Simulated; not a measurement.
In II, configuration [Kr] 4d10 5s2 (the NIST ground configuration). All-electron calculation, Dirac Kohn-Sham, B86b exchange with PBE correlation, spin-unpolarised, spherical densities, point nucleus. Program: a radial shooting solver on a logarithmic mesh with Libxc functionals.

X-ray form factor f0, the Fourier transform of the density (f0(0) = 48):

sin(theta)/lambda (1/angstrom)  f0 (electrons)
0.05                                    47.273
0.1                                     45.321
0.15                                    42.643
0.2                                     39.706
0.25                                    36.792
0.3                                     34.042
0.4                                     29.235
0.5                                     25.444
0.6                                     22.579
0.8                                     18.737
1                                       16.035
1.25                                    13.089
1.5                                     10.517
2                                        7.121

The calculation behind this took 0.16 s (wall time) on one thread (processor not recorded).
